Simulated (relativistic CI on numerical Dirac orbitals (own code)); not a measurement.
**Level scheme of Og107+**

Method of calculation: Dirac-Coulomb-Breit CI, separate exchange-only KLI orbitals for each configuration, QED by a radiative potential, unscaled Slater integrals (own radial code, finite nucleus).

CI space (outside the closed core [Ne]): 3s, 3p, 3d, 4s, 4p, 4d, 4f, 5s, 5p, 5d, 5f, 5g, 6s, 6p, 6d. Levels of other configurations are missing.

The lowest level is 3s 2S_1/2, with 100 % of that term; Hund's rules for 3s give 2S with J = 1/2, in agreement.

```tsv
No.	Configuration	Term	J	E (10³ cm⁻¹)	%	Landé g
1	3s	2S	1/2	0	100	1.940
2	3p	2P°	1/2	2361	100	0.603
3	3p	2P°	3/2	36216	100	1.293
4	3d	2D	3/2	38889	100	0.759
5	3d	2D	5/2	44627	100	1.163
6	4s	2S	1/2	89931	100	1.969
7	4p	2P°	1/2	90866	100	0.633
8	4p	2P°	3/2	104584	100	1.311
9	4d	2D	3/2	105591	100	0.777
10	4d	2D	5/2	108075	100	1.180
11	4f	2F°	5/2	108506	100	0.836
12	4f	2F°	7/2	109597	100	1.123
13	5s	2S	1/2	128734	100	1.982
14	5p	2P°	1/2	129189	100	0.646
15	5p	2P°	3/2	135999	100	1.320
16	5d	2D	3/2	136489	100	0.785
17	5d	2D	5/2	137768	100	1.187
18	5f	2F°	5/2	137986	100	0.844
19	5f	2F°	7/2	138549	100	1.130
20	5g	2G	7/2	138576	100	0.876
21	5g	2G	9/2	138904	100	1.099
22	6s	2S	1/2	148812	100	1.988
23	6p	2P°	1/2	149065	100	0.652
24	6p	2P°	3/2	152914	100	1.324
25	6d	2D	3/2	153190	100	0.790
26	6d	2D	5/2	153930	100	1.191
```

Energies count from the lowest computed level; ° marks odd parity.

The mean weight of the leading LS term, summed over parents, in these 26 levels is 100 %, and that of the leading jj configuration (from the same eigenvectors) 100 %.

At this charge energies of transitions that change n are usually good to better than 1 %, and those within a shell (Δn = 0) to a few per cent.

Cost: the run behind this took 1.5 s on one thread (processor not recorded).
